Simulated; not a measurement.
Zr3+, configuration [Kr] 4d1.

All-electron calculation, Dirac Kohn-Sham, revPBE, spin-unpolarised, spherical densities, finite nucleus; open shells fill j = l - 1/2 first; Fermi nuclear charge, rms radius 4.2694 fm. Program: a radial shooting solver on a logarithmic mesh with Libxc functionals.

Energy parts (hartree):
part                       energy
total                 -3597.55015
kinetic                3717.81391
electron-nucleus      -8644.44235
Hartree                1442.65303
exchange-correlation   -113.57474

Orbitals (lengths in bohr, moments of r in powers of bohr; <r^-3> diverges for s and p1/2):
orbital  occ.  eigenvalue (hartree)  <r^-3>      <r^4>  small-component weight
1s1/2       2             -655.8083       -  8.870e-06                2.12e-02
2s1/2       2             -91.73414       -   0.001671                4.31e-03
2p1/2       2             -84.04918       -   0.001121                4.31e-03
2p3/2       4             -80.89435    2034   0.001242                4.18e-03
3s1/2       2             -15.88660       -    0.09035                1.12e-03
3p1/2       2             -13.02654       -    0.09592                1.07e-03
3p3/2       4             -12.52411   327.9     0.1047                1.03e-03
3d3/2       4              -7.48699   46.48     0.1192                9.17e-04
3d5/2       6              -7.39516   44.51     0.1227                9.07e-04
4s1/2       2              -2.99341       -      4.029                2.38e-04
4p1/2       2              -2.21772       -      6.218                1.99e-04
4p3/2       4              -2.15028   44.20      6.746                1.92e-04
4d3/2       1              -1.03730   3.577      26.65                1.09e-04
4d5/2       0              -1.03042   3.424      27.30                1.07e-04
5s1/2       0              -0.88959       -      133.1                5.22e-05
5p1/2       0              -0.70542       -      228.7                4.16e-05
5p3/2       0              -0.69429   7.348      241.8                4.07e-05

The highest occupied level is 4d3/2 at -28.226 eV. For comparison, the ionisation energy in NIST's Atomic Spectra Database is 34.418 eV (measured). In exact Kohn-Sham theory the highest level is minus the ionisation energy, but local and semilocal functionals leave it too shallow, through self-interaction and a potential that decays too fast; potentials with the right tail come closer. Summed over all electrons, <r^2> = 24.16 bohr^2, which gives a Langevin (diamagnetic) susceptibility term of -19.1 x 10^-6 cm^3/mol. The density falls to 0.001 e/bohr^3 at r = 3.24 bohr. The electron density at the nucleus is 7.477e+04 e/bohr^3.

Beside tabulated values, note that spin-unpolarised runs miss the spin-polarisation part of the exchange energy of open shells.

Cost: the run behind this took 0.12 s of wall time on one thread (processor not recorded).
